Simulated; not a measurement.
Here is a job for the program.
Input:
```yaml
crystal:
  periodic: [false, false, false]
  atoms:
    - {symbol: Si, position_ang: [0.02863441, -0.01627765, 0.49106656]}
    - {symbol: Cl, position_ang: [-1.24158057, -1.43679456, -0.14881741]}
    - {symbol: Cl, position_ang: [-0.64009829, 1.79232122, -0.07685298]}
    - {symbol: Cl, position_ang: [1.85144867, -0.33834186, -0.29276296]}
    - {symbol: H, position_ang: [0.11303141, -0.06425436, 1.93843503]}
basis:
  gaussian:
    orbitals: 6-31G*
magnetization: {spin_polarized: false}
correlation: {method: ccsd_t, electrons: outside_noble_gas}
```

Task: Estimate the T1 diagnostic that CCSD(T)/6-31G* in the program returns for this input.

Result: 0.009

Task: What is the computed coupled-cluster correlation energy (without the perturbative part) (CCSD(T)/6-31G*)?

Result: -0.5046 Eh

Task: Estimate the number of basis functions that CCSD(T)/6-31G* returns for this input.

Result: 78

Task: Give the MP2 correlation energy at the level CCSD(T)/6-31G*.

Result: -0.4618 Eh
